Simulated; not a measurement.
Species: Bk58+. Configuration: [Kr] 4d3 (the NIST ground configuration). All-electron calculation, Dirac Kohn-Sham, exchange-only PBE, spin-unpolarised, spherical densities, finite nucleus; open shells fill j = l - 1/2 first; Fermi nuclear charge, rms radius 5.82 fm (estimated from 0.836 A^(1/3) + 0.57 fm). Program: a radial shooting solver on a logarithmic mesh with Libxc functionals.

Normalised radial functions P(r) = r R(r) (large component), r in bohr:

```
   r/bohr * 3d5/2 (the largest magnitude, 2.88, reaches the edge; | marks zero)
 0.001511 *
 0.001905 *
 0.002422 *
 0.003079 *
 0.003914 *
 0.004936 *
 0.006275 *
 0.007978 *
  0.01006 |*
  0.01279 | *
  0.01626 |  *
  0.02067 |    *
  0.02607 |        *
  0.03314 |             *
  0.04212 |                     *
  0.05312 |                               *
  0.06753 |                                          *
  0.08585 |                                                   *
   0.1091 |                                                      *
   0.1376 |                                                 *
    0.175 |                                     *
   0.2224 |                      *
   0.2805 |         *
   0.3566 |  *
   0.4533 |*
   0.5763 *
   0.7268 *
   0.9239 *
```

3d5/2: eigenvalue -7231.2 eV, 0 radial nodes, <r> = 0.129 bohr, 90 % of the charge inside 0.198 bohr.

Time and hardware: the run behind this took 0.1 s on one thread (processor not recorded).
